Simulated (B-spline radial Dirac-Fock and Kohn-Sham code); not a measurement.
Np⁴⁹⁺: scattering cross sections and density moments

System: neptunium as Np⁴⁹⁺ in the configuration [Kr] 4d8.

Calculated with a radial finite-basis atomic code, using Dirac-Fock orbitals of the configuration average with a finite nucleus.

```
Sum of ⟨r⟩                          : 7.883 bohr
Sum of ⟨r²⟩                         : 2.162 bohr²
Sum of ⟨1/r⟩                        : 714.19 per bohr
Langevin diamagnetic susceptibility : -1.71 × 10⁻⁶ cm³/mol
Lamb shielding (α²/3)Σ⟨1/r⟩         : 12680 ppm
```

Coherent scattering is the Thomson cross section weighted by f₀², without anomalous dispersion; incoherent scattering is Klein-Nishina weighted by S. The Lamb formula is the non-relativistic shielding expression. Electron correlation is left out. A dash stands where the photon energy is too low for the approximation behind that column; near and below the binding energies the other columns are rough too.

```csv
hν (keV),coherent (b),incoherent (b),incoherent per electron (b)
1,1285,–,–
2,1276,–,–
10,1040,–,–
17.4793,745.6,4.986,0.113
30,437.2,8.694,0.198
50,233.7,12.17,0.277
200,25.74,15.08,0.343
500,4.922,12.00,0.273
```

Incoherent scattering overtakes coherent scattering between 200 and 500 keV.
